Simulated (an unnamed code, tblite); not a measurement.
Cost and result up the ladder for cis-Co(H2O)2(tfac)2 (C₁₀H₁₂CoF₆O₆) (35 atoms). Charge 0, multiplicity 4. Geometry: PBE-D4/def2-SVP.

Cartesian coordinates in Å:
```
Co -0.866 0.844 0.773
O -0.481 2.576 2.063
H -0.456 3.139 1.254
H 0.468 2.406 2.234
O -3.038 0.836 1.084
H -2.929 0.143 1.776
H -3.293 0.308 0.299
O 1.130 0.508 0.762
C 1.619 -0.658 0.939
C 2.986 -0.915 0.349
C 0.953 -1.724 1.610
C -0.328 -1.622 2.168
C -0.903 -2.819 2.945
F -1.036 -2.506 4.254
F -0.132 -3.926 2.863
F -2.130 -3.133 2.473
O -1.115 -0.616 2.140
H 3.561 0.028 0.297
H 2.841 -1.281 -0.691
H 3.555 -1.686 0.902
H 1.482 -2.678 1.719
O -0.626 2.355 -0.555
C -0.177 2.189 -1.741
C 0.324 3.426 -2.449
C -0.122 0.932 -2.402
C -0.597 -0.271 -1.854
C -0.361 -1.575 -2.640
F 0.626 -2.285 -2.030
F 0.023 -1.366 -3.920
F -1.466 -2.342 -2.657
O -1.171 -0.460 -0.732
H 1.182 3.847 -1.884
H -0.469 4.201 -2.447
H 0.640 3.228 -3.490
H 0.309 0.896 -3.410
```

The unnamed code on 2 threads of AMD EPYC 7R13 on a shared host and a share (18 GiB) of an NVIDIA H100 80GB HBM3; xTB runs through tblite on one thread. Times are rough, summed over both states, and most runs start from the orbitals of an earlier one. No level here is sound enough to serve as a yardstick. The other state is a doublet at its own geometry.

The xTB rows come from tblite. HSE06 is defined as in plane-wave codes, on full-range PBE exchange. Correlated methods freeze 27 core orbitals; core or outer-core shells of Co are correlated, in sets that lack core-valence functions. The rows differ in basis, and correlated rows in double-zeta sets carry the largest basis error. Single mean-field runs in def2-TZVP are fitted with def2-universal-jkfit. The name describes the quartet; other states may take another shape.

Run but left out: HF/STO-3G (quartet: ⟨S²⟩ 4.96, where a pure state has 3.75); HF/def2-SVP, MP2/def2-SVP (doublet: ⟨S²⟩ 1.34, where a pure state has 0.75).

Correlated methods converge slowly with the basis, most of all in double-zeta sets.

xTB has no spin-polarisation term.

```csv
level,functions,wall time
GFN2-xTB,109,-
GFN1-xTB,121,-
BLYP-D4/def2-TZVP,799,19 s
PBE-D4/def2-TZVP (with forces),799,22 s
RPA@PBE/def2-SVP,399,23 s
r2SCAN-D4/def2-TZVP (with forces),799,26 s
HSE06-D4/def2-TZVP,799,28 s
r2SCANh-D4/def2-TZVP,799,43 s
PBE0-D4/def2-TZVP,799,50 s
```

Question: Estimate what each level gives for the doublet − quartet (eV).

Answer: 
```json
{"level": "GFN2-xTB", "doublet − quartet (eV)": "-1.32", "remarks": "–"}
{"level": "GFN1-xTB", "doublet − quartet (eV)": "-1.48", "remarks": "–"}
{"level": "BLYP-D4/def2-TZVP", "doublet − quartet (eV)": "-0.03", "remarks": "–"}
{"level": "PBE-D4/def2-TZVP (with forces)", "doublet − quartet (eV)": "-0.02", "remarks": "–"}
{"level": "RPA@PBE/def2-SVP", "doublet − quartet (eV)": "0.66", "remarks": "–"}
{"level": "r2SCAN-D4/def2-TZVP (with forces)", "doublet − quartet (eV)": "0.30", "remarks": "spin-contaminated (⟨S²⟩ 0.87) (doublet)"}
{"level": "HSE06-D4/def2-TZVP", "doublet − quartet (eV)": "0.69", "remarks": "spin-contaminated (⟨S²⟩ 0.99) (doublet)"}
{"level": "r2SCANh-D4/def2-TZVP", "doublet − quartet (eV)": "0.56", "remarks": "spin-contaminated (⟨S²⟩ 1.02) (doublet)"}
{"level": "PBE0-D4/def2-TZVP", "doublet − quartet (eV)": "0.69", "remarks": "spin-contaminated (⟨S²⟩ 0.99) (doublet)"}
```
